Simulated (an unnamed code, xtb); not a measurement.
Species: RuF2, net charge 0, triplet state. SMILES: [F][Ru][F]

Atoms: Ru1, F2, F3. Bonds: Ru1-F2, Ru1-F3.

Optimised bond lengths (Å) and angles (degrees) at several levels: GFN-FF with xtb; GFN1-xTB with xtb; PBE/def2-TZVP with the unnamed code; PBE0/def2-TZVP with the unnamed code; MP2/def2-TZVP with the unnamed code. Every optimisation started from a linear geometry and stayed linear by symmetry. The unrestricted PBE, PBE0 and Hartree–Fock (MP2 reference) solutions are strongly spin-contaminated, with ⟨S²⟩ = 2.83, 2.81 and 2.90 against 2 for a pure triplet. The triplet was imposed and need not be the ground state.

| coordinate | GFN-FF | GFN1-xTB | PBE/def2-TZVP | PBE0/def2-TZVP | MP2/def2-TZVP |
|---|---|---|---|---|---|
| Ru1-F2 | 1.858 | [?] | 1.866 | 1.853 | 1.864 |
| F2-Ru1-F3 | 180.0 | 180.0 | 180.0 | 180.0 | 180.0 |

Q: Fill in the missing entry.

A: 
- Ru1-F2, GFN1-xTB: 1.765
